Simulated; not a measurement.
Question: All-electron calculation, scalar-relativistic Kohn-Sham, BLYP, spin-polarised, spherical densities, finite nucleus; open shells are filled with parallel spins first (spin-orbit coupling, left out, can overturn this in heavy ions); Fermi nuclear charge, rms radius of each element as measured or else 0.836 A^(1/3) + 0.57 fm. Program: a radial shooting solver on a logarithmic mesh with Libxc functionals. Each species is in its NIST ground configuration. Rank Ca, Ra, Sr, Be, Ba, Mg by mean radius of the outermost orbital (bohr), largest first.

Answer: Ba 4.77, Ra 4.74, Sr 4.31, Ca 4.00, Mg 3.14, Be 2.60.

Timing: 12 timed runs behind this took 0.1 to 0.34 s of wall time each (median 0.17 s), on one thread (processor not recorded).
